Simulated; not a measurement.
Reactions of `[NH2][GeH2][SiH2]Cl`.

Program: an electronic-structure code. Geometries: PBE0-D4/def2-TZVP. ΔE: electronic, gas phase. CBS: MP2 limit from def2 TZ/QZ plus the TZ coupled-cluster correction, frozen cores. This one scheme is used for every species. Functionals use def2-TZVPP. B3LYP here is the variant with VWN-RPA as its local correlation; programs differ in this. def2 core potentials past Kr. For Ge, Y outer-core shells are correlated without core-valence functions, which leaves a few kJ/mol of doubt a bond. Scalar relativity is left out up to krypton. Each species was taken in one conformer, which may not be the lowest.

```json
{"reaction": "`[NH2][GeH2][SiH2]Cl` + `[SiH3]CC[SiH3]` → `[NH2][GeH2][CH2][SiH3]` + `[SiH3]C[SiH2]Cl`", "CCSD(T)/CBS(def2) (kJ/mol)": "-62"}
{"reaction": "`[NH2][GeH2][SiH2]Cl` + `N[SiH2][Si](N)(O)O` → `[NH2][GeH2][Si](N)(O)O` + `N[SiH2][SiH2]Cl`", "CCSD(T)/CBS(def2) (kJ/mol)": "-5"}
{"reaction": "`[NH2][GeH2][SiH2]Cl` + `C#CC` → `CC#[C][GeH2][NH2]` + `[SiH3]Cl`", "CCSD(T)/CBS(def2) (kJ/mol)": "-17"}
{"reaction": "`[NH2][GeH2][SiH2]Cl` + `[NH2][GeH2][NH2]` → `[NH2][GeH2][NH][GeH2][NH2]` + `[SiH3]Cl`", "CCSD(T)/CBS(def2) (kJ/mol)": "-22"}
{"reaction": "`[NH2][GeH2][SiH2]Cl` + `[F][Y]([Cl])[Cl]` → `[F][GeH2][SiH2]Cl` + `[NH2][Y]([Cl])[Cl]`", "CCSD(T)/CBS(def2) (kJ/mol)": "?"}
{"reaction": "`[NH2][GeH2][SiH2]Cl` + `C=N` → `C=[N][GeH2][NH2]` + `[SiH3]Cl`", "CCSD(T)/CBS(def2) (kJ/mol)": "-2"}
{"reaction": "`[NH2][GeH2][SiH2]Cl` + `CC(C)C` → `Cl[SiH2][GeH3]` + `CC(C)CN`", "CCSD(T)/CBS(def2) (kJ/mol)": "?"}
{"reaction": "`[NH2][GeH2][SiH2]Cl` + `CB[SiH2]O` → `CB[SiH2][SiH2]Cl` + `[NH2][GeH2][OH]`", "CCSD(T)/CBS(def2) (kJ/mol)": "42"}
{"reaction": "`[NH2][GeH2][SiH2]Cl` + `NCN[SiH3]` → `N[CH2][GeH2][NH2]` + `[SiH3]N[SiH2]Cl`", "CCSD(T)/CBS(def2) (kJ/mol)": "?"}
{"reaction": "`[NH2][GeH2][SiH2]Cl` + HCl → `Cl[SiH2][GeH2][Cl]` + NH₃", "CCSD(T)/CBS(def2) (kJ/mol)": "-76"}
```

Q: Fill in the missing values. (Estimate.)

A: The calculation gave: `[NH2][GeH2][SiH2]Cl` + `[F][Y]([Cl])[Cl]` → `[F][GeH2][SiH2]Cl` + `[NH2][Y]([Cl])[Cl]`: +70.4 kJ/mol; `[NH2][GeH2][SiH2]Cl` + `CC(C)C` → `Cl[SiH2][GeH3]` + `CC(C)CN`: +66.7 kJ/mol; `[NH2][GeH2][SiH2]Cl` + `NCN[SiH3]` → `N[CH2][GeH2][NH2]` + `[SiH3]N[SiH2]Cl`: -101.6 kJ/mol.

Largest T1 diagnostic: 0.012, for `[F][Y]([Cl])[Cl]`.

Wall-clock times of runs on species here (2 to 16 atoms): PBE0-D4/def2-TZVPP single point (29 runs), 0.2 to 5.5 s each on 2 to 4 threads, plus one NVIDIA H100 GPU for 3 of the runs; PBE0-D4/def2-TZVP relaxation (29 runs), 0.65 to 80 s each on 2 to 4 threads, plus one NVIDIA H100 GPU for 3 of the runs; CCSD(T)/def2-TZVPP single point (29 runs), 0.25 s to 16 min each on 2 to 4 threads, plus one NVIDIA H100 GPU for 3 of the runs; PBE0-D4/def2-TZVP vibrational analysis (18 runs), 1.5 s to 4.1 min each on 2 to 4 threads. They ran on various AMD EPYC, Arm Neoverse and Intel Xeon processors (where recorded). Some hosts and some GPUs were shared, so the times are rough. The program was a development build.
